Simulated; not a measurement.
Th II, 89 electrons, occupied as [Rn] 6d1 7s2 (the NIST ground configuration).

All-electron calculation, Dirac Kohn-Sham, BLYP, spin-unpolarised, spherical densities, point nucleus; open shells fill j = l - 1/2 first. Program: a radial shooting solver on a logarithmic mesh with Libxc functionals.

Energy parts (hartree):
part                       energy
total                 -26537.5810
kinetic                32192.3983
electron-nucleus      -68174.5090
Hartree                 9905.1212
exchange-correlation    -460.5914

Orbitals (lengths in bohr, moments of r in powers of bohr; r(90%) holds 90 % of the orbital's charge):
orbital  occ.  eigenvalue (hartree)  r(90%)
1s1/2       2             -4036.297  0.0260
2s1/2       2             -747.8312  0.0923
2p1/2       2             -720.4561  0.0801
2p3/2       4             -594.1947  0.0933
3s1/2       2             -187.5656   0.224
3p1/2       2             -175.1680   0.216
3p3/2       4             -146.2485   0.241
3d3/2       4             -126.5200   0.216
3d5/2       6             -120.5893   0.223
4s1/2       2             -47.33076   0.475
4p1/2       2             -41.79208   0.479
4p3/2       4             -34.33786   0.530
4d3/2       4             -25.48777   0.540
4d5/2       6             -24.11012   0.556
4f5/2       6             -12.50089   0.572
4f7/2       8             -12.14972   0.580
5s1/2       2             -10.62099   0.986
5p1/2       2              -8.51438    1.04
5p3/2       4              -6.80435    1.15
5d3/2       4              -3.73053    1.33
5d5/2       6              -3.47924    1.37
6s1/2       2              -1.93771    2.17
6p1/2       2              -1.32828    2.45
6p3/2       4              -1.03542    2.77
6d3/2       1              -0.35312    4.23
6d5/2       0              -0.33022    4.41
7s1/2       2              -0.36369    5.34

The highest occupied level is 6d3/2 at -9.609 eV. Summed over all electrons, <r^2> = 89.31 bohr^2, which gives a Langevin (diamagnetic) susceptibility term of -70.7 x 10^-6 cm^3/mol. The density falls to 0.001 e/bohr^3 at r = 5.10 bohr.

The run behind this took 0.29 s on one thread (processor not recorded).
